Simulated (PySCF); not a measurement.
Constitutional and geometric isomers with formula CH4S4. Isolated molecules, 0 K electronic values unless said otherwise. One relaxed conformer stands for each flexible species; it need not be the lowest. Strings in code marks are SMILES.

Level of theory: ωB97X-D3(BJ)/def2-TZVP // PBE0-D3(BJ)/def2-TZVP (PySCF). Delta-SCF ions had no search for a lower state. Excitations are Tamm–Dancoff values on a coarser integration grid. The basis has no diffuse functions, so Rydberg states are missing or too high.

```
species      T1 excitation (TDA) (eV)  vertical ionisation energy (Delta-SCF) (eV)
-----------  ------------------------  -------------------------------------------
`CSSSS`                          4.16                                         9.09
`SCSSS`                          4.22                                         9.20
`C(S)(SS)S`                         …                                         9.05
`S(S)CSS`                        4.39                                         9.38
`SC(S)(S)S`                         …                                         9.33
```

Q: What belongs in the gaps?

A: 
- `C(S)(SS)S`, T1 excitation (TDA) (eV): 4.26
- `SC(S)(S)S`, T1 excitation (TDA) (eV): 4.37
